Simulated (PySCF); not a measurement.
# C2H3CuOS: core ionisation energies

Cu(CO)(SMe), C2H3CuOS (singlet state).
Bonds: Cu1–C2, Cu1–S4, C2–O3, S4–C5. Hydrogens: H6, H7, H8 on C5.

Method: delta-SCF UKS SCAN, pcX-2 on the ionised atom (unc-x2c-TZVPall on a metal), pcseg-1 elsewhere, spin-free X2C (PySCF 2.14.0). Each binding energy is the total energy of the core-ionised species, with the hole localised on one atom, minus that of the ground state; both are solved self-consistently, so orbital relaxation is included.

List the computed XPS lines with their assignment.

| atom(s) | environment | level | binding energy (eV) | 2p1/2 (eV) | count |
| --- | --- | --- | --- | --- | --- |
| S4 | sulfur bonded to C and Cu | S 1s | 2475.54 | – | 1 |
| Cu1 | copper bonded to C and S | Cu 2p3/2 | 939.49 | 960.14 | 1 |
| C5 | carbon bonded to S and 3 H | C 1s | 290.80 | – | 1 |

What is the longest wavelength that can ionise C 1s of C5 vertically?

λ = hc/E = 12398.42 eV Å / 290.80 eV = 42.636 Å.

The list is incomplete; no value stands for C 1s of C2 (hole states with ⟨S²⟩ of 1 or more are left out). Spin–orbit coupling isn't in the SCF: each 2p doublet comes from a relaxed spin-free hole plus a matrix of the shell (mean-field spin–orbit coupling and the ground-state 2p splitting), with 2p3/2 averaged over its two sublevels. 2p1/2 minus 2p3/2 (ligand field included): Cu 20.65 eV. Satellites of the metal's 2p lines aren't described. No level of oxygen is listed. Isolated species at its PBE0-D3(BJ)/def2-SVP geometry, gas phase. Metal 2p energies of this one-determinant scheme are less reliable than its 1s energies.

The PySCF run behind this (8 atoms in its input) needed 1.7 min (wall time) on one thread of AMD EPYC, with a peak memory of 0.46 GiB. The host was shared, so the time is rough.
